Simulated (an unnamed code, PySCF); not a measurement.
System: C2Si (charge 0, singlet). 
Structure (B3LYP-D3(BJ)/def2-TZVP (unnamed code) minimum search):
SMILES: [C]1[C][Si]1
```xyz
3

Si    -0.0008    -0.0239    -0.7996
C      0.6312     0.0263     0.9323
C     -0.6292     0.0295     0.9335
```
Charge 0, spin multiplicity 1.

Property: vertical ionisation energy (to the doublet state of charge +1; each state is the SCF solution reached for its spin; the UHF <S^2> is 0.93 for the doublet (pure: 0.75); for the doublet T1 is 0.076; for the singlet the Hartree-Fock reference is unstable and T1 is 0.021), in eV. Conventions: valence correlation only, UHF/UKS for unpaired electrons, spin-orbit terms neglected. Non-relativistic. Basis-set limits of correlation are two-point, X^-3; Hartree-Fock from the larger set. [CCSD(T)-MP2]/basis is that difference in the basis named.

```
level                                                                      program  vertical ionisation energy (eV)  minus last row
-------------------------------------------------------------------------  -------  -------------------------------  --------------
HF/aug-cc-pV(D+d)Z                                                         unnamed                             8.94           -0.96
SVWN5/def2-TZVPD                                                           unnamed                             9.87           -0.03
r2SCAN/def2-TZVPD                                                          unnamed                             9.70           -0.20
B3LYP/def2-TZVPD                                                           unnamed                             9.87           -0.03
MP2/aug-cc-pV(T+d)Z                                                        unnamed                            10.24            0.34
RI-MP2/aug-cc-pV(Q+d)Z                                                     unnamed                            10.30            0.40
SCS-MP2/aug-cc-pV(D+d)Z                                                    unnamed                            10.04            0.14
CCSD/aug-cc-pV(D+d)Z                                                       unnamed                             9.63           -0.27
CCSD/aug-cc-pV(T+d)Z                                                       unnamed                             9.78           -0.12
RI-MP2/CBS(aug-cc-pV(T+d)Z,aug-cc-pV(Q+d)Z)+[CCSD(T)-MP2]/aug-cc-pV(T+d)Z  unnamed                             9.90            0.00
```

For comparison, minus the highest occupied orbital energy (PySCF): 8.66 eV at M06-2X/def2-TZVPD, 6.88 eV at TPSSh/def2-TZVPD, 6.52 eV at r2SCAN/def2-TZVPD.
